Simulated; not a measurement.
B(H)(Me)2(SH2) (C2H9BS), SMILES CBC.S (of its parts, which are bonded in the computed structure), neutral, multiplicity 1.

Coordinates come from a PBE-D3(BJ)/def2-SVP optimisation. The structure was generated by enumeration; whether it is a known compound was not checked.

Two levels are set side by side: PBE/def2-SVPD and PBE0/def2-SVPD. Energy differences of separate SCF runs at the same geometry; the states with an electron removed or added have multiplicity 2 and 2. Differences are taken from unrounded values.

```
quantity                           PBE0   PBE  PBE minus PBE0
---------------------------------  ----  ----  --------------
vertical ionisation energy (eV)    9.99  9.66           -0.33
vertical singlet–triplet gap (eV)  6.13  5.86           -0.27
```
